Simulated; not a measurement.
Molecular dynamics of GeH5NSi

input.yaml

```yaml
crystal:
  periodic: [false, false, false]
  atoms:
    - { symbol: Si, position_ang: [-1.170842, 1.460405, -0.874856] }
    - { symbol: "N", position_ang: [-0.032149, 0.304265, -0.555422] }
    - { symbol: Ge, position_ang: [0.715229, -0.928645, 0.566433] }
    - { symbol: H, position_ang: [-2.272902, 1.861619, 0.152451] }
    - { symbol: H, position_ang: [-0.043909, 1.131299, -1.905876] }
    - { symbol: H, position_ang: [-0.075202, -1.01043, 1.901534] }
    - { symbol: H, position_ang: [2.175981, -0.51277, 0.849373] }
    - { symbol: H, position_ang: [0.703794, -2.305735, -0.133649] }
basis:
  gaussian: { orbitals: def2-SVP }
hamiltonian:
  xc: lda
md:
  timestep: 0.5
  n_steps: 200
  ensemble: nve
  temperature: 100.0
  initial_velocities: maxwell_boltzmann
  seed: 8665
```

Launched with:

```bash
$ dft run input.yaml --threads 2 --pin off --max-ram 3072MiB --backend cpu --events-out ev --progress --plain --runs-dir out
```

It starts at the highest image of a converged band. Of that band: A structure lower than the last end lies on the path between it and the top, so the climb from that side starts below the end, which may itself be a saddle point or a shallow side well. Neighbouring images differ by up to 1.7 eV, so the band resolves the path poorly. A vibrational analysis at the climbing image gives one clearly imaginary mode, 1344i cm⁻¹: a first-order saddle point.

Output, in part (one step line in 3, the closing report, with atoms numbered from 0):

```
md step     0: t =     0.00 fs  T =   100.0 K  F+E_penalty+E_count = -65822.50051590 eV  E_kin = 0.077556 eV  conserved = -65822.42295990 eV  (29 SCF iters)
md step     3: t =     1.50 fs  T =    99.4 K  F+E_penalty+E_count = -65822.50000041 eV  E_kin = 0.077079 eV  conserved = -65822.42292181 eV  (29 SCF iters)
md step     6: t =     3.00 fs  T =   104.4 K  F+E_penalty+E_count = -65822.50380769 eV  E_kin = 0.080979 eV  conserved = -65822.42282874 eV  (28 SCF iters)
md step     9: t =     4.50 fs  T =   131.9 K  F+E_penalty+E_count = -65822.52500349 eV  E_kin = 0.102274 eV  conserved = -65822.42272930 eV  (28 SCF iters)
md step    12: t =     6.00 fs  T =   200.8 K  F+E_penalty+E_count = -65822.57836021 eV  E_kin = 0.155738 eV  conserved = -65822.42262263 eV  (28 SCF iters)
md step    15: t =     7.50 fs  T =   333.0 K  F+E_penalty+E_count = -65822.68071208 eV  E_kin = 0.258245 eV  conserved = -65822.42246733 eV  (28 SCF iters)
md step    18: t =     9.00 fs  T =   559.7 K  F+E_penalty+E_count = -65822.85639330 eV  E_kin = 0.434090 eV  conserved = -65822.42230338 eV  (28 SCF iters)
md step    21: t =    10.50 fs  T =   914.7 K  F+E_penalty+E_count = -65823.13185060 eV  E_kin = 0.709434 eV  conserved = -65822.42241616 eV  (27 SCF iters)
md step    24: t =    12.00 fs  T =  1389.0 K  F+E_penalty+E_count = -65823.50047280 eV  E_kin = 1.077250 eV  conserved = -65822.42322260 eV  (28 SCF iters)
md step    27: t =    13.50 fs  T =  1873.2 K  F+E_penalty+E_count = -65823.87726885 eV  E_kin = 1.452812 eV  conserved = -65822.42445730 eV  (26 SCF iters)
md step    30: t =    15.00 fs  T =  2196.6 K  F+E_penalty+E_count = -65824.12881717 eV  E_kin = 1.703593 eV  conserved = -65822.42522394 eV  (27 SCF iters)
md step    33: t =    16.50 fs  T =  2252.2 K  F+E_penalty+E_count = -65824.17190149 eV  E_kin = 1.746703 eV  conserved = -65822.42519860 eV  (27 SCF iters)
md step    36: t =    18.00 fs  T =  2053.7 K  F+E_penalty+E_count = -65824.01739391 eV  E_kin = 1.592743 eV  conserved = -65822.42465073 eV  (27 SCF iters)
md step    39: t =    19.50 fs  T =  1697.2 K  F+E_penalty+E_count = -65823.74024544 eV  E_kin = 1.316275 eV  conserved = -65822.42397041 eV  (27 SCF iters)
md step    42: t =    21.00 fs  T =  1300.9 K  F+E_penalty+E_count = -65823.43227159 eV  E_kin = 1.008907 eV  conserved = -65822.42336486 eV  (27 SCF iters)
md step    45: t =    22.50 fs  T =   971.1 K  F+E_penalty+E_count = -65823.17600657 eV  E_kin = 0.753125 eV  conserved = -65822.42288200 eV  (28 SCF iters)
md step    48: t =    24.00 fs  T =   792.2 K  F+E_penalty+E_count = -65823.03700520 eV  E_kin = 0.614402 eV  conserved = -65822.42260327 eV  (27 SCF iters)
md step    51: t =    25.50 fs  T =   809.3 K  F+E_penalty+E_count = -65823.05049498 eV  E_kin = 0.627681 eV  conserved = -65822.42281400 eV  (27 SCF iters)
md step    54: t =    27.00 fs  T =   980.4 K  F+E_penalty+E_count = -65823.18425907 eV  E_kin = 0.760393 eV  conserved = -65822.42386633 eV  (27 SCF iters)
md step    57: t =    28.50 fs  T =  1138.5 K  F+E_penalty+E_count = -65823.30807991 eV  E_kin = 0.882990 eV  conserved = -65822.42509023 eV  (27 SCF iters)
md step    60: t =    30.00 fs  T =  1143.4 K  F+E_penalty+E_count = -65823.31067481 eV  E_kin = 0.886755 eV  conserved = -65822.42392023 eV  (27 SCF iters)
md step    63: t =    31.50 fs  T =  1202.9 K  F+E_penalty+E_count = -65823.35566004 eV  E_kin = 0.932911 eV  conserved = -65822.42274893 eV  (27 SCF iters)
md step    66: t =    33.00 fs  T =  1450.8 K  F+E_penalty+E_count = -65823.55059664 eV  E_kin = 1.125153 eV  conserved = -65822.42544365 eV  (27 SCF iters)
md step    69: t =    34.50 fs  T =  1511.4 K  F+E_penalty+E_count = -65823.59794518 eV  E_kin = 1.172204 eV  conserved = -65822.42574070 eV  (27 SCF iters)
md step    72: t =    36.00 fs  T =  1277.2 K  F+E_penalty+E_count = -65823.41468950 eV  E_kin = 0.990566 eV  conserved = -65822.42412400 eV  (27 SCF iters)
md step    75: t =    37.50 fs  T =   963.6 K  F+E_penalty+E_count = -65823.17058556 eV  E_kin = 0.747365 eV  conserved = -65822.42322025 eV  (28 SCF iters)
md step    78: t =    39.00 fs  T =   720.3 K  F+E_penalty+E_count = -65822.98170866 eV  E_kin = 0.558667 eV  conserved = -65822.42304146 eV  (28 SCF iters)
md step    81: t =    40.50 fs  T =   593.5 K  F+E_penalty+E_count = -65822.88302533 eV  E_kin = 0.460297 eV  conserved = -65822.42272800 eV  (30 SCF iters)
md step    84: t =    42.00 fs  T =   648.7 K  F+E_penalty+E_count = -65822.92525661 eV  E_kin = 0.503069 eV  conserved = -65822.42218740 eV  (28 SCF iters)
md step    87: t =    43.50 fs  T =   964.3 K  F+E_penalty+E_count = -65823.17067852 eV  E_kin = 0.747859 eV  conserved = -65822.42281949 eV  (28 SCF iters)
md step    90: t =    45.00 fs  T =  1422.8 K  F+E_penalty+E_count = -65823.52867086 eV  E_kin = 1.103436 eV  conserved = -65822.42523456 eV  (27 SCF iters)
md step    93: t =    46.50 fs  T =  1646.2 K  F+E_penalty+E_count = -65823.70418613 eV  E_kin = 1.276742 eV  conserved = -65822.42744420 eV  (28 SCF iters)
md step    96: t =    48.00 fs  T =  1408.0 K  F+E_penalty+E_count = -65823.51598199 eV  E_kin = 1.091979 eV  conserved = -65822.42400295 eV  (28 SCF iters)
md step    99: t =    49.50 fs  T =  1301.6 K  F+E_penalty+E_count = -65823.43088057 eV  E_kin = 1.009437 eV  conserved = -65822.42144314 eV  (29 SCF iters)
md step   102: t =    51.00 fs  T =  1666.5 K  F+E_penalty+E_count = -65823.71867249 eV  E_kin = 1.292484 eV  conserved = -65822.42618876 eV  (27 SCF iters)
md step   105: t =    52.50 fs  T =  1839.7 K  F+E_penalty+E_count = -65823.85289348 eV  E_kin = 1.426806 eV  conserved = -65822.42608789 eV  (27 SCF iters)
md step   108: t =    54.00 fs  T =  1681.4 K  F+E_penalty+E_count = -65823.72831596 eV  E_kin = 1.304062 eV  conserved = -65822.42425398 eV  (27 SCF iters)
md step   111: t =    55.50 fs  T =  1438.0 K  F+E_penalty+E_count = -65823.53875495 eV  E_kin = 1.115289 eV  conserved = -65822.42346550 eV  (27 SCF iters)
md step   114: t =    57.00 fs  T =  1247.2 K  F+E_penalty+E_count = -65823.39064492 eV  E_kin = 0.967253 eV  conserved = -65822.42339161 eV  (27 SCF iters)
md step   117: t =    58.50 fs  T =  1125.2 K  F+E_penalty+E_count = -65823.29631078 eV  E_kin = 0.872693 eV  conserved = -65822.42361802 eV  (28 SCF iters)
md step   120: t =    60.00 fs  T =  1030.5 K  F+E_penalty+E_count = -65823.22328373 eV  E_kin = 0.799232 eV  conserved = -65822.42405147 eV  (28 SCF iters)
md step   123: t =    61.50 fs  T =   886.3 K  F+E_penalty+E_count = -65823.11208121 eV  E_kin = 0.687356 eV  conserved = -65822.42472542 eV  (28 SCF iters)
md step   126: t =    63.00 fs  T =   606.2 K  F+E_penalty+E_count = -65822.89482781 eV  E_kin = 0.470129 eV  conserved = -65822.42469837 eV  (29 SCF iters)
md step   129: t =    64.50 fs  T =   289.9 K  F+E_penalty+E_count = -65822.64661150 eV  E_kin = 0.224812 eV  conserved = -65822.42179967 eV  (28 SCF iters)
md step   132: t =    66.00 fs  T =   422.5 K  F+E_penalty+E_count = -65822.74886221 eV  E_kin = 0.327685 eV  conserved = -65822.42117684 eV  (27 SCF iters)
md step   135: t =    67.50 fs  T =  1060.3 K  F+E_penalty+E_count = -65823.24800036 eV  E_kin = 0.822342 eV  conserved = -65822.42565858 eV  (27 SCF iters)
md step   138: t =    69.00 fs  T =  1532.9 K  F+E_penalty+E_count = -65823.61526489 eV  E_kin = 1.188837 eV  conserved = -65822.42642774 eV  (29 SCF iters)
md step   141: t =    70.50 fs  T =  1611.3 K  F+E_penalty+E_count = -65823.67450873 eV  E_kin = 1.249690 eV  conserved = -65822.42481911 eV  (28 SCF iters)
md step   144: t =    72.00 fs  T =  1510.4 K  F+E_penalty+E_count = -65823.59506098 eV  E_kin = 1.171444 eV  conserved = -65822.42361689 eV  (29 SCF iters)
md step   147: t =    73.50 fs  T =  1437.2 K  F+E_penalty+E_count = -65823.53772689 eV  E_kin = 1.114635 eV  conserved = -65822.42309165 eV  (27 SCF iters)
md step   150: t =    75.00 fs  T =  1489.4 K  F+E_penalty+E_count = -65823.57819514 eV  E_kin = 1.155099 eV  conserved = -65822.42309631 eV  (27 SCF iters)
md step   153: t =    76.50 fs  T =  1664.2 K  F+E_penalty+E_count = -65823.71445831 eV  E_kin = 1.290667 eV  conserved = -65822.42379176 eV  (28 SCF iters)
md step   156: t =    78.00 fs  T =  1834.6 K  F+E_penalty+E_count = -65823.84826707 eV  E_kin = 1.422855 eV  conserved = -65822.42541217 eV  (28 SCF iters)
md step   159: t =    79.50 fs  T =  1751.7 K  F+E_penalty+E_count = -65823.78490302 eV  E_kin = 1.358545 eV  conserved = -65822.42635817 eV  (28 SCF iters)
md step   162: t =    81.00 fs  T =  1364.3 K  F+E_penalty+E_count = -65823.48118962 eV  E_kin = 1.058113 eV  conserved = -65822.42307679 eV  (27 SCF iters)
md step   165: t =    82.50 fs  T =  1168.1 K  F+E_penalty+E_count = -65823.32864588 eV  E_kin = 0.905926 eV  conserved = -65822.42272022 eV  (27 SCF iters)
md step   168: t =    84.00 fs  T =  1212.8 K  F+E_penalty+E_count = -65823.36637681 eV  E_kin = 0.940634 eV  conserved = -65822.42574285 eV  (28 SCF iters)
md step   171: t =    85.50 fs  T =  1064.3 K  F+E_penalty+E_count = -65823.24995415 eV  E_kin = 0.825451 eV  conserved = -65822.42450296 eV  (28 SCF iters)
md step   174: t =    87.00 fs  T =   810.3 K  F+E_penalty+E_count = -65823.05162164 eV  E_kin = 0.628423 eV  conserved = -65822.42319855 eV  (29 SCF iters)
md step   177: t =    88.50 fs  T =   644.5 K  F+E_penalty+E_count = -65822.92281430 eV  E_kin = 0.499831 eV  conserved = -65822.42298352 eV  (29 SCF iters)
md step   180: t =    90.00 fs  T =   612.4 K  F+E_penalty+E_count = -65822.89778463 eV  E_kin = 0.474926 eV  conserved = -65822.42285842 eV  (29 SCF iters)
md step   183: t =    91.50 fs  T =   732.7 K  F+E_penalty+E_count = -65822.99099414 eV  E_kin = 0.568223 eV  conserved = -65822.42277148 eV  (29 SCF iters)
md step   186: t =    93.00 fs  T =  1016.0 K  F+E_penalty+E_count = -65823.21113721 eV  E_kin = 0.788003 eV  conserved = -65822.42313403 eV  (29 SCF iters)
md step   189: t =    94.50 fs  T =  1395.9 K  F+E_penalty+E_count = -65823.50707519 eV  E_kin = 1.082638 eV  conserved = -65822.42443703 eV  (27 SCF iters)
md step   192: t =    96.00 fs  T =  1654.8 K  F+E_penalty+E_count = -65823.70998598 eV  E_kin = 1.283408 eV  conserved = -65822.42657773 eV  (27 SCF iters)
md step   195: t =    97.50 fs  T =  1508.9 K  F+E_penalty+E_count = -65823.59629029 eV  E_kin = 1.170207 eV  conserved = -65822.42608303 eV  (27 SCF iters)
md step   198: t =    99.00 fs  T =  1160.8 K  F+E_penalty+E_count = -65823.32177810 eV  E_kin = 0.900234 eV  conserved = -65822.42154423 eV  (27 SCF iters)
md step   200: t =   100.00 fs  T =  1164.7 K  F+E_penalty+E_count = -65823.32550134 eV  E_kin = 0.903281 eV  conserved = -65822.42221993 eV  (27 SCF iters)
Total energy: -65823.32553807 eV, -2418.9625968716 hartree
Atom 0 at    -1.067778     1.382829    -0.862020 Å, force    -0.234277    -2.615979     4.286258 eV/Å
Atom 1 at     0.033291     0.242146    -0.641805 Å, force    -0.128848     0.748353    -0.959307 eV/Å
Atom 2 at     0.682198    -0.904481     0.569453 Å, force    -0.246133    -0.729666     0.548304 eV/Å
Atom 3 at    -2.152195     1.810224     0.176981 Å, force     0.372122    -0.907551     0.308120 eV/Å
Atom 4 at    -1.489394     2.453873    -1.539445 Å, force    -0.008150     2.921356    -3.741557 eV/Å
Atom 5 at    -0.127818    -0.952585     1.926382 Å, force     0.083036     0.066439    -0.387058 eV/Å
Atom 6 at     2.115089    -0.502004     0.929077 Å, force     0.256120     0.173088    -0.045539 eV/Å
Atom 7 at     0.741160    -2.361989    -0.004047 Å, force    -0.093870     0.343959    -0.009220 eV/Å
Dipole moment:    -0.183627     0.243998    -0.148260 e Å
```

The run went to its last step. The conserved energy stayed within 0.57 meV per atom of its start (net change 0.093 meV per atom), so the integration is sound. The kinetic energy rose, since the run started high on the potential surface and went downhill. A run of 0.1 ps of so small a system gives no equilibrium averages. The orbitals stay closed-shell, which can raise the energy where a bond breaks towards radicals; this wasn't checked here.

Between its relaxed ends the band would form N2–H5 and break Si1–H5. These pairs go: N2–H5 1.58 → 2.83 Å, Si1–H5 1.56 → 1.34 Å. In the last frame they stand as before the step (other bonds may differ from the relaxed reactants and products). These pairs come and go: their bonding changes 8 times, last at 92 of 100 fs, so the outcome isn't settled. It ends as one piece, GeH5NSi. Pairs count as bonded within 1.25 times the sum of covalent radii (0.12 Å more for H–H).

Last frame:

```xyz
8
Properties=species:S:1:pos:R:3
Si -1.068 1.383 -0.862
N 0.033 0.242 -0.642
Ge 0.682 -0.904 0.570
H -2.152 1.810 0.177
H -1.489 2.454 -1.539
H -0.128 -0.953 1.926
H 2.115 -0.502 0.929
H 0.741 -2.362 -0.004
```

The run took 110 s on 2 threads of Intel(R) Xeon(R) Platinum 8488C (Sapphire Rapids), with other jobs on the host, peak memory 0.14 GiB.
